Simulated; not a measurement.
CH6BNSi can be A, `[SiH3]B1CN1`, or B, `B[SiH2]C=N`.

Computed with an electronic-structure code on PBE0-D4/def2-TZVP structures; ΔE is electronic, products minus reactants. CCSD(T)/CBS is the MP2 limit (def2-TZVPP, def2-QZVPP) plus CCSD(T) − MP2 in def2-TZVPP, frozen cores. Functionals use def2-TZVPP. B3LYP here is the variant with VWN-RPA as its local correlation; programs differ in this. One conformer a species, not always the lowest.

A:

Z-matrix (Å, degrees):
```
Si
B 1 1.987
H 1 1.489 2 109.6
H 1 1.489 2 109.8 3 118.4
H 1 1.488 2 112.7 3 -120.7
C 2 1.575 1 153.9 3 -60.7
N 2 1.344 1 146.9 3 119.0
H 6 1.089 2 121.1 1 -78.6
H 6 1.089 2 121.2 1 78.2
H 7 1.003 2 155.9 1 0.3
```

B:

Z-matrix (Å, degrees):
```
Si
C 1 1.897
B 1 2.006 2 112.2
H 1 1.490 2 106.5 3 -127.3
H 1 1.496 2 108.4 3 115.8
N 2 1.268 1 126.1 3 122.7
H 2 1.098 1 118.0 3 -56.3
H 3 1.196 1 119.7 2 40.2
H 3 1.195 1 122.6 2 -141.7
H 6 1.023 2 111.3 1 0.8
```

(1) Which isomer does CCSD(T)/CBS put lower? Give the gap. (An estimate is asked.)

(2) Give E(B) − E(A) in kJ/mol with BLYP-D4, CCSD(T)/def2-SVP, MP2/def2-TZVPP, HF/def2-TZVPP, B3LYP-D4, PBE-D4, CCSD/def2-TZVPP. (Best estimate.)

(3) Does the order hold for the free energy at 298.15 K (harmonic terms from PBE0-D4)? (Best estimate.)

Largest T1 diagnostic: 0.014.

Results:

(1) Computed: A, by 96.7 kJ/mol.

(2) The calculation gave: BLYP-D4 86.4, CCSD(T)/def2-SVP 113.9, MP2/def2-TZVPP 109.4, HF/def2-TZVPP 68.6, B3LYP-D4 94.3, PBE-D4 110.6, CCSD/def2-TZVPP 92.3. None reverses the order clearly.

(3) The program gave: Yes: G(B) − G(A) = +87.9 kJ/mol, for one conformer each.

From BLYP to BHLYP (50 % exact exchange), in def2-TZVPP and without D4, E(B) − E(A) moves by +7.6 kJ/mol. At CCSD(T), def2-SVP lies +17.3 kJ/mol from the extrapolated value and def2-TZVPP −2.9 kJ/mol.

Wall times of runs on species here (10 atoms): BLYP-D4/def2-TZVPP single point (2 runs), 2 to 2.7 s each; PBE0-D4/def2-TZVPP single point (2 runs), 2.6 to 3.3 s each; CCSD(T)/def2-SVP single point (2 runs), 2.6 to 3.4 s each; MP2/def2-QZVPP single point (2 runs), 21 to 25 s each; PBE0-D4/def2-TZVP relaxation (2 runs), 21 to 77 s each; PBE0-D4/def2-TZVP vibrational analysis (2 runs), 2 to 2.4 min each. They ran on 2 threads of Arm Neoverse V1 or Arm Neoverse V2. The hosts were shared, so the times are rough. The program was a development build.
